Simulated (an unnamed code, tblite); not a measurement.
Cost and result up the ladder for W(C5H4Me)2F2 (C₁₂H₁₄F₂W) (29 atoms). The state is a singlet with charge 0. Geometry: PBE0-D4/def2-SVP.

```xyz
29

W     0.194    0.019   -0.382
C     0.168    2.268    0.565
C    -1.085    2.997    0.892
C     0.831    1.322    1.405
C     1.973    0.833    0.676
C     1.954    1.389   -0.652
C     0.828    2.271   -0.679
H    -1.185    3.903    0.279
H    -1.109    3.279    1.954
H    -1.941    2.335    0.683
H     0.597    1.133    2.451
H     2.784    0.253    1.104
H     2.717    1.298   -1.422
H     0.466    2.793   -1.563
C    -0.839   -2.182   -0.164
C    -2.301   -2.379    0.015
C    -0.162   -2.079   -1.395
C     1.226   -1.808   -1.183
C     1.391   -1.748    0.246
C     0.104   -1.911    0.873
H    -2.513   -2.912    0.954
H    -2.729   -2.947   -0.823
H    -2.786   -1.389    0.054
H    -0.652   -2.100   -2.367
H     2.005   -1.815   -1.942
H     2.340   -1.724    0.770
H    -0.097   -1.970    1.941
F    -1.728    0.406   -0.096
F    -0.451    0.465   -2.193
```

The unnamed code on 6 threads of Intel Xeon 6975P-C on a shared host; xTB runs through tblite. Times are rough, summed over both states, and most runs start from the orbitals of an earlier one. PBE0-D4/def2-SVP serves as the yardstick here, not as an exact answer. The other state is a triplet at its own geometry.

In the def2 sets W takes a core potential; there is no spin–orbit coupling. The xTB rows come from tblite. Correlated methods freeze 14 core orbitals; core or outer-core shells of W are correlated, in sets that lack core-valence functions.

xTB has no spin-polarisation term.

```
           level  functions  triplet − singlet (eV)  difference from PBE0-D4/def2-SVP (eV)
PBE0-D4/def2-SVP        298                    1.14                                   0.00
        GFN2-xTB         79                    1.19                                   0.05
        GFN1-xTB         93                    1.65                                   0.51
 PBE-D4/def2-SVP        298                    1.14                                   0.01
    MP2/def2-SVP        298                    1.85                                   0.71
```

(1) Estimate how long each takes.

## Answers

(1) PBE-D4/def2-SVP 8.1 s; MP2/def2-SVP 23 s; PBE0-D4/def2-SVP 25 s. On shared hardware such times vary by a factor of up to 3.

Wall times with 29 atoms in the input: PBE-D4/def2-SVP single point in the unnamed code (2 runs), 3.1 to 5 s each on 6 threads; MP2/def2-SVP single point in the unnamed code (2 runs), 7.5 to 16 s each on 6 threads; PBE0-D4/def2-SVP single point in the unnamed code (2 runs), 6 to 19 s each on 6 threads. They ran on Intel Xeon 6975P-C. Each time covers all that its run computed. The machines were shared with other jobs. The unnamed code was a development build.
